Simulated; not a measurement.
The numbers below are computed, except where a source is named.
Q: Excited configurations of Ra2+: one electron is placed in a higher orbital outside [Hg] 6p5. The ground configuration is [Rn]. Code: a radial shooting solver on a logarithmic mesh with Libxc functionals. Model: scalar-relativistic Kohn-Sham, PBE, spin-polarised, spherical densities, finite nucleus; open shells are filled with parallel spins first (spin-orbit coupling, left out, can overturn this in heavy ions); Fermi nuclear charge, rms radius 5.7211 fm. Excitation = E - E(ground); binding = E(ion) - E, where the ion is the core of charge +3; n* = 3/sqrt(2 binding) in atomic units, and the quantum defect is n - n*.

| outer orbital | excitation (eV) | binding (eV) | n* | quantum defect | eigenvalue (eV) | <r> (bohr) |
|---|---|---|---|---|---|---|
| 5f | 19.845 | 13.748 | 2.984 | 2.016 | -9.066 | 2.299 |
| 6f | 26.146 | 7.447 | 4.055 | 1.945 | -6.083 | 6.490 |
| 7s | 16.344 | 17.249 | 2.664 | 4.336 | -14.611 | 3.784 |
| 7p | 20.613 | 12.980 | 3.071 | 3.929 | -10.993 | 4.699 |
| 7d | 24.915 | 8.678 | 3.756 | 3.244 | -7.347 | 6.503 |
| 7f | 28.597 | 4.996 | 4.951 | 2.049 | -4.181 | 10.80 |

Estimate the row for 6d.

A: excitation (eV) 16.758; binding (eV) 16.835; n* 2.697; quantum defect 3.303; eigenvalue (eV) -13.361; <r> (bohr) 3.044. The Delta-SCF ionisation energy is 33.593 eV (NIST Atomic Spectra Database: 31 eV, theoretical). Self-interaction in the functional shifts the binding energies and quantum defects, so they are the method's values and not measured ones. Open shells are spherical and high-spin; term and fine-structure splittings are not resolved. Spin-orbit splitting is averaged out at the scalar-relativistic level.

Run times: 9 timed runs behind this took 0.29 to 0.36 s of wall time each (median 0.32 s), on one thread (processor not recorded).
